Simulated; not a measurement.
One change: `[CH3][SnH]([SiH3])[Cl]` becomes `[CH3][SnH]([AlH2])[SiH3]`.

PBE0-D4/def2-TZVP geometries, multiplicity 1.

Elements past krypton have def2 core potentials.

```csv
property,`[CH3][SnH]([SiH3])[Cl]`
HOMO energy (ωB97M-V/def2-TZVPP) / eV,-9.82
HOMO–LUMO gap (ωB97M-V/def2-TZVPP) / eV,10.76
HOMO–LUMO gap (B3LYP/def2-TZVPP) / eV,6.60
HOMO energy (B3LYP/def2-TZVPP) / eV,-7.57
size of the dipole moment (B3LYP/def2-TZVPP) / D,2.97
size of the dipole moment (ωB97M-V/def2-TZVPP) / D,3.00
```

(1) Give the same properties after the change, and the shifts. (Best estimate.)

Answers

(1) The program gave:
```json
{"property": "HOMO energy (ωB97M-V/def2-TZVPP) / eV", "`[CH3][SnH]([AlH2])[SiH3]`": "-8.90", "shift": "0.92"}
{"property": "HOMO–LUMO gap (ωB97M-V/def2-TZVPP) / eV", "`[CH3][SnH]([AlH2])[SiH3]`": "8.29", "shift": "-2.47"}
{"property": "HOMO–LUMO gap (B3LYP/def2-TZVPP) / eV", "`[CH3][SnH]([AlH2])[SiH3]`": "4.45", "shift": "-2.15"}
{"property": "HOMO energy (B3LYP/def2-TZVPP) / eV", "`[CH3][SnH]([AlH2])[SiH3]`": "-6.82", "shift": "0.75"}
{"property": "size of the dipole moment (B3LYP/def2-TZVPP) / D", "`[CH3][SnH]([AlH2])[SiH3]`": "0.82", "shift": "-2.15"}
{"property": "size of the dipole moment (ωB97M-V/def2-TZVPP) / D", "`[CH3][SnH]([AlH2])[SiH3]`": "0.82", "shift": "-2.18"}
```

With PBE0 the HOMO rises by 0.78 eV and the LUMO falls by 1.43 eV, so the gap narrows by about 2.21 eV. PBE moves the HOMO by 0.60 eV and ωB97M-V by 0.92 eV. The zero-point energy changes by 31.3 kJ/mol with +6 modes. Dipoles are sizes alone; their direction can turn.

B3LYP here is the variant with VWN-RPA as its local correlation; programs differ in this.

Positive LUMOs are unbound, so they and the gaps depend on the basis.

Wall times of runs on species here (11 to 13 atoms): PBE0-D4/def2-TZVPP single point (2 runs), 3.3 to 4.3 s each; wB97M-V/def2-TZVPP single point (2 runs), 11 to 17 s each; B97M-V/def2-TZVPP single point (2 runs), 13 to 15 s each; PBE0-D4/def2-TZVP relaxation (2 runs), 32 to 50 s each; PBE0-D4/def2-TZVP vibrational analysis (2 runs), 3 to 3.9 min each. They ran on 4 threads of Intel Xeon Platinum 8488C (where recorded). Some hosts were shared with other jobs. The program was a development build.
